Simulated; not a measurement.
Input (CCSD(T)/def2-SVPD):

Input:
```yaml
crystal:
  periodic: [false, false, false]
  atoms:
    - {symbol: Bi, position_ang: [0.04526340, -0.03284952, 0.95363610]}
    - {symbol: I, position_ang: [1.09068113, 1.82953112, -0.73803030]}
    - {symbol: I, position_ang: [-1.16156533, -1.77808754, -0.75539981]}
basis:
  gaussian:
    orbitals: def2-SVPD
total_charge: 1
magnetization: {spin_polarized: false}
correlation: {method: ccsd_t, electrons: outside_noble_gas}
output: {forces: true}
```

Output:

```
Functional definition: HF
integrals: 0.17 GiB planned
1291 factors; integrals over basis functions are off by at most 1.4e-4 eV
mean field: 0.62 GiB planned
mean field evaluation 1: about -21948.0458 eV, gradient 2.3e1 eV
mean field evaluation 2: about -21948.1772 eV, gradient 2.4e1 eV
mean field evaluation 4: about -21950.6526 eV, gradient 1.7e0 eV
mean field evaluation 8: about -21950.6951 eV, gradient 3.0e-1 eV
mean field evaluation 16: about -21950.6970 eV, gradient 7.1e-6 eV
mean field -21950.69696423 eV, -806.6732347186 hartree, gradient 7.1e-6 eV, S^2 0.000000; 0 other end points of the search recorded, 0 dependent functions left out
27 core orbitals not correlated
reference -21950.69696423 eV, -806.6732347186 hartree; 9, 9 occupied and 66, 66 virtual orbitals, 1291 factors
densities: 0.44 GiB planned
second order -7.52557181 eV of doubles, -0.00000000 eV of singles
coupled cluster: 0.31 GiB planned
cycle   1  -7.84566868 eV  change   -3.2e-1 eV  update   1.2e-1
cycle   2  -8.08245677 eV  change   -2.4e-1 eV  update   4.0e-2
cycle   3  -8.16772210 eV  change   -8.5e-2 eV  update   3.1e-2
cycle   4  -8.16134530 eV  change    6.4e-3 eV  update   1.2e-2
cycle   5  -8.15957420 eV  change    1.8e-3 eV  update   4.6e-3
cycle   6  -8.15994191 eV  change   -3.7e-4 eV  update   1.3e-3
cycle   7  -8.15997713 eV  change   -3.5e-5 eV  update   4.0e-4
cycle   8  -8.16004744 eV  change   -7.0e-5 eV  update   1.2e-4
cycle   9  -8.16003716 eV  change    1.0e-5 eV  update   3.5e-5
cycle  10  -8.16002721 eV  change    1.0e-5 eV  update   1.7e-5
cycle  11  -8.16003120 eV  change   -4.0e-6 eV  update   7.4e-6
cycle  12  -8.16003330 eV  change   -2.1e-6 eV  update   3.2e-6
cycle  13  -8.16003396 eV  change   -6.6e-7 eV  update   1.2e-6
coupled cluster: 0.31 GiB planned
perturbative correction -0.37981433 eV, -0.0139579191 hartree
the calculation of the forces begins
Total energy: -21959.23681251 eV, -806.9870683544 hartree
Atom 0 at     0.045263    -0.032850     0.953636 Å, force     0.029999    -0.021771     0.632035 eV/Å
Atom 1 at     1.090681     1.829531    -0.738030 Å, force     0.198216     0.352411    -0.314373 eV/Å
Atom 2 at    -1.161565    -1.778088    -0.755400 Å, force    -0.228215    -0.330639    -0.317662 eV/Å
Dipole moment:     0.020808    -0.015101     0.438403 e Å
```
